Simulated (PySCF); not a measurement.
A GIAO shielding run with PySCF (density fitting, non-relativistic, gas phase) on 2,3-dimethyl-1-pentene, C$_{7}$H$_{14}$:

```
$ OMP_NUM_THREADS=1 python probes_run.py task.json out

{"job": {"kind": "nmr", "xc": "PBE0", "basis": "pcSseg-1"}, "charge": 0, "multiplicity": 1}
C     -1.029735    -1.719832     0.830269
C     -0.855460    -0.600866     0.144330
C     -1.607089    -0.338031    -1.125775
C      0.103994     0.464785     0.619670
C     -0.586450     1.825390     0.742435
C      1.331923     0.575299    -0.297107
C      2.116986    -0.727634    -0.375313
H     -0.502783    -1.913888     1.749566
H     -1.707328    -2.491017     0.502435
H     -2.326948     0.466664    -0.980250
H     -2.148509    -1.226813    -1.439591
H     -0.931962    -0.042392    -1.926516
H      0.459205     0.171359     1.613945
H      0.080449     2.542471     1.216679
H     -1.485817     1.740494     1.348481
H     -0.859252     2.213504    -0.235874
H      1.017684     0.873798    -1.299227
H      1.980631     1.365115     0.089835
H      1.496146    -1.526282    -0.774387
H      2.986795    -0.609898    -1.017685
H      2.458601    -1.025283     0.613609
```

Hardware: 1 thread of an Arm Neoverse V1, shared host. The job also computes population analyses, field gradients.

Problem. How large is the calculation?

Solution. 56 electrons, 189 basis functions and 973 auxiliary functions.

Problem. How long does it take, and how much memory does it need?

Solution. 31 s of wall time, with 13 SCF cycles and 4 response iterations; peak memory 0.86 GiB. Times on a shared host scatter by some tens of per cent.
